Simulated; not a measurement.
Question: Species: Pu. Configuration: [Rn] 5f6 7s2 (the NIST ground configuration). Calculated with a radial shooting solver on a logarithmic mesh with Libxc functionals: scalar-relativistic Kohn-Sham, PBE, spin-polarised, spherical densities, finite nucleus; open shells are filled with parallel spins first (spin-orbit coupling, left out, can overturn this in heavy ions); Fermi nuclear charge, rms radius 5.8948 fm. Some entries of the table are withheld. Estimate them.

orbital,occ.,eigenvalue (eV),<r^2> (bohr^2),r(max) (bohr)
1s down,1,-122173.8,0.0002464,0.007817
1s up,1,-122173.8,0.0002464,0.007817
2s up,1,-23033.58,0.003670,0.04673
2s down,1,-23033.57,0.003670,0.04673
2p up,3,-19004.69,0.003316,0.04016
2p down,3,-19004.68,0.003316,0.04016
3s up,1,-5855.037,0.02350,0.1324
3s down,1,-5854.474,0.02350,0.1324
3p up,3,-4741.824,0.02540,0.1357
3p down,3,-4741.235,0.02540,0.1357
3d up,5,-3804.118,0.02119,0.1110
3d down,5,-3803.660,0.02118,0.1110
4s up,1,-1508.989,0.1079,0.2945
4s down,1,-1508.625,0.1080,0.2945
4p up,3,-1145.401,0.1266,0.3157
4p down,3,-1145.101,0.1266,0.3157
4d up,5,-789.3380,0.1378,0.3185
4d down,5,-789.0082,0.1378,0.3186
4f up,7,-416.0606,0.1354,0.2755
4f down,7,-415.5252,0.1353,0.2756
5s up,1,-336.8434,0.4581,0.6090
5s down,1,-335.0146,0.4560,0.6082
5p up,3,-223.5124,0.5849,0.6778
5p down,3,-221.0702,0.5814,0.6764
5d up,5,-106.7940,0.8108,0.7639
5d down,5,-103.7288,0.8054,0.7612
6s up,1,(1),2.235,1.293
6s down,1,(2),2.278,1.297
6p up,3,-23.2133,3.521,1.555
6p down,3,-20.7506,3.683,1.571
7s up,1,-4.0014,18.83,3.444
7s down,1,-3.5632,20.73,3.601
5f up,6,(3),2.544,0.9935

Answer: 
(1) 6s up eigenvalue (eV): -49.9388
(2) 6s down eigenvalue (eV): -46.7069
(3) 5f up eigenvalue (eV): -2.9590

Cost: the calculation behind this took 3.8 s of wall time on one thread (processor not recorded).
